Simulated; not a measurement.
Two isomers of C2H9AsSi: A = `C[AsH]C[SiH3]`, B = `CC([SiH3])[AsH2]`.

Computed with an electronic-structure code on PBE0-D4/def2-TZVP structures; ΔE is electronic, products minus reactants. CBS: MP2 limit from def2 TZ/QZ plus the TZ coupled-cluster correction, frozen cores. DFT in def2-TZVPP. B3LYP here is the variant with VWN-RPA as its local correlation; programs differ in this. For As outer-core shells are correlated without core-valence functions, which leaves a few kJ/mol of doubt a bond. Scalar relativity is left out up to krypton. Each species was taken in one conformer, which may not be the lowest.

Which isomer does CCSD(T)/CBS put lower? Give the gap. (Best estimate.)

The calculation gave: A, by 5.5 kcal/mol.

Give E(B) − E(A) in kcal/mol with B3LYP-D4, PBE0-D4, HF/def2-TZVPP, CCSD(T)/def2-TZVPP, B3LYP, ωB97M-V, MP2/def2-TZVPP. (An estimate is asked.)

The calculation gave: B3LYP-D4 5.6, PBE0-D4 5.4, HF/def2-TZVPP 6.9, CCSD(T)/def2-TZVPP 5.9, B3LYP 6.6, ωB97M-V 5.6, MP2/def2-TZVPP 6.2. None reverses the order clearly.

Does the order hold for the free energy at 298.15 K (harmonic terms from PBE0-D4)? (Best estimate.)

Computed: Yes: G(B) − G(A) = +5.6 kcal/mol, for one conformer each. Modes under 60 cm⁻¹, often nearly free rotors, make the harmonic entropy too high.

Largest T1 diagnostic: 0.011.

Leaving LDA and LC-ωPBE aside and taking each functional with its dispersion term where it has one, the values, not all of them listed here, spread over 1.3 kcal/mol, from revPBE-D4 to B2PLYP. LDA lies −2.5 kcal/mol from PBE without D4. The D4 term adds −1.0 kcal/mol with B3LYP and −0.5 kcal/mol with PBE0; it sums over pairs of atoms, weighted by their polarisabilities, and B3LYP, whose exchange is more repulsive, gets the larger term.

Wall times of runs on species here (13 atoms): revPBE-D4/def2-TZVPP single point (2 runs), 2.8 to 3.3 s each; LC-wPBE/def2-TZVPP single point (2 runs), 3.8 to 4.4 s each; B3LYP-D4/def2-TZVPP single point (2 runs), 7.5 to 9.1 s each; B97M-V/def2-TZVPP single point (2 runs), 12 to 13 s each; PBE0-D4/def2-TZVP relaxation (2 runs), 42 to 64 s each; CCSD(T)/def2-TZVPP single point (2 runs), 4.1 to 5.1 min each. They ran on 4 threads of Arm Neoverse V1 or virtual AMD Turin. The hosts were shared, so the times are rough. The program was a development build.
